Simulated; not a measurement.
Cost and result for the atomization energy of `C=CC(=O)OCCCC` (21 atoms, 20 bonds).

```
atom   x (Å)   y (Å)   z (Å)
  C1  -2.870  -1.036   2.599
  C2  -1.784  -1.228   1.863
  C3  -1.649  -0.584   0.538
  O4  -2.469   0.131   0.024
  O5  -0.477  -0.911  -0.023
  C6  -0.203  -0.339  -1.308
  C7   0.377   1.055  -1.193
  C8   1.637   1.152  -0.342
  C9   2.806   0.335  -0.868
 H10  -2.986  -1.500   3.571
 H11  -3.670  -0.402   2.232
 H12  -0.962  -1.853   2.192
 H13   0.502  -1.031  -1.771
 H14  -1.124  -0.322  -1.892
 H15   0.591   1.399  -2.212
 H16  -0.395   1.720  -0.796
 H17   1.928   2.205  -0.281
 H18   1.405   0.842   0.682
 H19   3.046   0.606  -1.901
 H20   2.596  -0.737  -0.846
 H21   3.702   0.500  -0.267
```

The species carries charge 0 and has multiplicity 1. Geometry: relaxed with PBE0-D4/def2-TZVP. It is one conformer, not always the lowest. Program: an electronic-structure code. All runs use 5 threads of an AMD EPYC 7R13 on a shared host and a share of an NVIDIA H100 80 GB. Times are those of one run each, without the atoms' runs, and a repeat can differ threefold. Electronic energies, without spin–orbit coupling; frozen cores. CCSD(T)/CBS adds CCSD(T) − MP2 in def2-TZVPP to the MP2 limit, and its time is that of the two runs behind it. T1 = 0.013; the RHF reference is unstable towards UHF. B3LYP takes the VWN-RPA correlation (the form of Gaussian; ORCA's B3LYP/G).

CCSD(T)/CBS is a level of theory with its own doubt, some kJ/mol a heavy atom from the limit and from the frozen cores, so smaller differences don't rank the functionals.

```tsv
level	functions	wall time
CCSD(T)/def2-SVP	186	3.7 s
PBE-QIDH/def2-TZVPP	447	3.9 s
B2PLYP/def2-TZVPP	447	4.1 s
r2SCANh-D4/def2-TZVPP	447	4.3 s
PBE0-D4/def2-TZVPP	447	4.8 s
B3LYP-D4/def2-TZVPP (with forces)	447	4.9 s
ωB97M-V/def2-TZVPP (with forces)	447	5.5 s
r2SCAN-D4/def2-TZVPP (with forces)	447	7.5 s
LDA (SPW92)/def2-TZVPP	447	8.5 s
PBE-D4/def2-TZVPP (with forces)	447	9.5 s
MP2/def2-QZVPP	873	12 s
CCSD(T)/def2-TZVPP	447	26 s
CCSD(T)/CBS(def2)	–	38 s
```

(1) What atomization energy does each give, and how far from CCSD(T)/CBS? (Best estimate.)

Answers

(1) Computed: 
| level | atomization (kJ/mol) | difference from CCSD(T)/CBS | per bond |
| --- | --- | --- | --- |
| CCSD(T)/def2-SVP | 8532.9 | -331.4 | -16.6 |
| PBE-QIDH/def2-TZVPP | 8856.8 | -7.5 | -0.4 |
| B2PLYP/def2-TZVPP | 8793.8 | -70.5 | -3.5 |
| r2SCANh-D4/def2-TZVPP | 8855.6 | -8.7 | -0.4 |
| PBE0-D4/def2-TZVPP | 8947.2 | 82.9 | 4.1 |
| B3LYP-D4/def2-TZVPP (with forces) | 8878.2 | 13.9 | 0.7 |
| ωB97M-V/def2-TZVPP (with forces) | 8899.7 | 35.4 | 1.8 |
| r2SCAN-D4/def2-TZVPP (with forces) | 8912.6 | 48.3 | 2.4 |
| LDA (SPW92)/def2-TZVPP | 10228.0 | 1363.7 | 68.2 |
| PBE-D4/def2-TZVPP (with forces) | 9124.0 | 259.7 | 13.0 |
| MP2/def2-QZVPP | 8944.8 | 80.5 | 4.0 |
| CCSD(T)/def2-TZVPP | 8661.6 | -202.7 | -10.1 |
| CCSD(T)/CBS(def2) | 8864.3 | 0.0 | 0.0 |

From r2SCAN to r2SCAN0 (25 % exact exchange), in def2-TZVPP and without D4, the atomization energy moves by −140.0 kJ/mol: exact exchange takes away binding that semilocal exchange gives to molecules. At CCSD(T), def2-SVP lies −331.5 kJ/mol from the extrapolated value and def2-TZVPP −202.8 kJ/mol: correlation converges slowly with the basis, and small sets miss more of it in the bonded molecule than in its fragments. The D4 term adds +70.8 kJ/mol with B3LYP and +38.2 kJ/mol with PBE0; it sums over pairs of atoms, weighted by their polarisabilities, and B3LYP, whose exchange is more repulsive, gets the larger term.
